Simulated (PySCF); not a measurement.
Order these species by their calculated properties.

Each SMILES stands for a single optimised conformer of the isolated species, non-relativistic unless stated; the electronic structure was computed with PySCF and density fitting.

The conformers computed, where there is a choice (atom-mapped SMILES and torsion angles):
- `[OH:1][B:2]([OH:3])[SiH:4]([SiH3:5])[SiH3:6]`: O1–B2–Si4–Si5 -56°, H–O1–B2–O3 0°, H–O3–B2–O1 0°
- `[CH3:1][C:2](=[O:3])[O:4][SiH2:5][SiH2:6][GeH3:7]`: C1–C2–O4–Si5 180°, C2–O4–Si5–Si6 3°, O4–Si5–Si6–Ge7 58°
- `[F:1][B:2]([F:3])[B:4]([F:5])[F:6]`: F1–B2–B4–F5 58°
- `[CH3:1][CH2:2][n:3]1[cH:4][p:5][c:6]([F:7])[cH:8]1`: C1–C2–N3–C4 -92°

Task: Rank by smallest rotational constant, highest first (PBE0-D3(BJ)/def2-SVP).
A. `Brc1cn[nH]n1`
B. `OB(O)[SiH]([SiH3])[SiH3]`
C. `ClC1=CN=NN1`
D. `FB(F)B(F)F`
E. `O=C(C)O[SiH2][SiH2][GeH3]`

Result: D (1.858 GHz), C (1.745 GHz), A (1.167 GHz), B (0.877 GHz), E (0.555 GHz).

Task: By how much do the two ends of that ranking differ?

Result: By 1.303 GHz, between `FB(F)B(F)F` and `CC(=O)O[SiH2][SiH2][GeH3]`.

Task: Rank by lowest singlet excitation, lowest first (TDDFT wB97X-D/def2-SVPD at PBE0-D3(BJ)/def2-SVP geometries).
A. `B(B(F)F)(F)F`
B. `CCn1cpc(F)c1`
C. `Brc1cn[nH]n1`
D. `Clc1cnn[nH]1`

Result: B (5.52 eV), D (5.73 eV), C (6.21 eV), A (7.03 eV).

Task: Rank by electronic spatial extent ⟨r²⟩ about the centre of nuclear charge, lowest first (wB97X-D/def2-SVPD at PBE0-D3(BJ)/def2-SVP geometries).
A. `CCn1cpc(F)c1`
B. `FB(F)B(F)F`
C. `BrC1=NNN=C1`
D. `ClC1=CN=NN1`

Result: B (570 bohr²), D (621 bohr²), C (870 bohr²), A (1230 bohr²).

Task: By how much do the two ends of that ranking differ?

Result: By 660 bohr², between `CCn1cpc(F)c1` and `FB(F)B(F)F`.

Task: Rank by HOMO–LUMO gap, lowest first (wB97X-D/def2-SVPD at PBE0-D3(BJ)/def2-SVP geometries).
A. `[nH]1c(cnn1)Cl`
B. `Brc1cn[nH]n1`
C. `CCn1cpc(F)c1`
D. `FB(F)B(F)F`

Result: C (9.56 eV), B (10.61 eV), A (10.80 eV), D (12.33 eV).

Task: By how much do the two ends of that ranking differ?

Result: By 2.77 eV, between `FB(F)B(F)F` and `CCn1cpc(F)c1`.

Task: Rank by lowest triplet excitation (Tamm–Dancoff), highest first (TDA wB97X-D/def2-SVPD at PBE0-D3(BJ)/def2-SVP geometries).
A. `c1(pcn(c1)CC)F`
B. `ClC1=CN=NN1`
C. `FB(F)B(F)F`
D. `Brc1n[nH]nc1`

Result: C (5.74 eV), D (4.84 eV), B (4.57 eV), A (3.67 eV).

Task: By how much do the two ends of that ranking differ?

Result: By 2.07 eV, between `FB(F)B(F)F` and `CCn1cpc(F)c1`.

Task: Rank by static isotropic polarisability, lowest first (wB97X-D/def2-SVPD at PBE0-D3(BJ)/def2-SVP geometries).
A. `c1(pcn(c1)CC)F`
B. `ClC1=CN=NN1`
C. `Brc1n[nH]nc1`
D. `FB(F)B(F)F`

Result: D (27.5 au), B (55.6 au), C (62.7 au), A (90.2 au).

Wall-clock times: PBE0-D3(BJ)/def2-SVP geometry optimisation (5 runs, 6 to 17 atoms), 17 s to 2.9 min each; TDDFT wB97X-D/def2-SVPD (4 runs, 6 to 15 atoms), 19 s to 5.3 min each. They ran on one thread of various AMD EPYC and Arm Neoverse processors. This isn't a like-for-like benchmark. The hosts were shared with other jobs.
